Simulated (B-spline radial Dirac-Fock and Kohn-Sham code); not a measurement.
**What relativity does to the binding energies of Cm⁷²⁺**

System: Cm⁷²⁺ in the configuration [Ar] 3d6.

Both columns are ΔSCF binding energies of the configuration average from a radial finite-basis atomic code: non-relativistic Hartree-Fock with a point nucleus, and Dirac-Fock with a finite nucleus and the Coulomb interaction alone, averaged over the two j levels with weights 2j+1.

```csv
shell,Hartree-Fock (eV),Dirac-Fock (eV),shift (eV),shift (%)
1s,115776.8,134688.7,+18911.93,+16.33
2s,24681.6,30091.3,+5409.70,+21.92
2p,24090.7,26062.4,+1971.76,+8.18
3s,9723.7,11308.5,+1584.83,+16.30
3p,9453.7,10139.1,+685.38,+7.25
3d,9023.4,9110.4,+87.03,+0.96
```

Relativity binds 1s, 2s, 2p, 3s, 3p, 3d more strongly, among those listed most of all 2s in relative terms.

Values without a named source are computed, but for edge energies of neutral atoms, which are taken from tables.
